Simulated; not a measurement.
Values are calculated unless marked as measured or tabulated.
Pu80+, 14 electrons, occupied as [Ne] 3s2 3p2. Code: a radial shooting solver on a logarithmic mesh with Libxc functionals. Model: scalar-relativistic Kohn-Sham, r2SCAN, spin-polarised, spherical densities, finite nucleus; open shells are filled with parallel spins first (spin-orbit coupling, left out, can overturn this in heavy ions); meta-GGA in the generalised Kohn-Sham scheme; Fermi nuclear charge, rms radius 5.8948 fm.

Normalised radial functions P(r) = r R(r), r in bohr:

| r | 3s up | 3s down | 3p down |
|---|---|---|---|
| 0.001395 | 0.7904 | 0.7898 | 0.0429 |
| 0.001731 | 0.8879 | 0.8873 | 0.0604 |
| 0.002148 | 0.9864 | 0.9857 | 0.0848 |
| 0.002645 | 1.0769 | 1.0760 | 0.1174 |
| 0.003283 | 1.1582 | 1.1573 | 0.1640 |
| 0.004074 | 1.2152 | 1.2143 | 0.2280 |
| 0.005016 | 1.2327 | 1.2317 | 0.3110 |
| 0.006225 | 1.1932 | 1.1922 | 0.4254 |
| 0.007726 | 1.0732 | 1.0722 | 0.5749 |
| 0.009513 | 0.8606 | 0.8597 | 0.7563 |
| 0.01181 | 0.5224 | 0.5217 | 0.9842 |
| 0.01465 | 0.0615 | 0.0610 | 1.2445 |
| 0.01819 | -0.4991 | -0.4991 | 1.5143 |
| 0.02239 | -1.0731 | -1.0727 | 1.7409 |
| 0.02779 | -1.5926 | -1.5917 | 1.8719 |
| 0.03449 | -1.8736 | -1.8722 | 1.8013 |
| 0.04246 | -1.7531 | -1.7512 | 1.4472 |
| 0.0527 | -1.1034 | -1.1009 | 0.7190 |
| 0.06541 | 0.0501 | 0.0529 | -0.3426 |
| 0.08053 | 1.3978 | 1.3983 | -1.5047 |
| 0.09995 | 2.5962 | 2.5951 | -2.5316 |
| 0.124 | 3.1235 | 3.1220 | -3.0096 |
| 0.154 | 2.7966 | 2.7958 | -2.7579 |
| 0.1895 | 1.9250 | 1.9268 | -1.9882 |
| 0.2352 | 0.9644 | 0.9675 | -1.0682 |
| 0.292 | 0.3374 | 0.3397 | -0.4099 |
| 0.3595 | 0.0818 | 0.0828 | -0.1113 |
| 0.4461 | 0.0113 | 0.0115 | -0.0178 |

3s up: eigenvalue -12322.5 eV, 2 radial nodes at r = 0.0150, 0.0649 bohr, <r> = 0.134 bohr, 90 % of the charge inside 0.195 bohr. 3s down: eigenvalue -12272.9 eV, 2 radial nodes at r = 0.0150, 0.0648 bohr, <r> = 0.134 bohr, 90 % of the charge inside 0.196 bohr. 3p down (empty): eigenvalue -11113.4 eV, 1 radial node at r = 0.0613 bohr, <r> = 0.136 bohr, 90 % of the charge inside 0.201 bohr.

The calculation behind this took 0.08 s of wall time on one thread (processor not recorded).
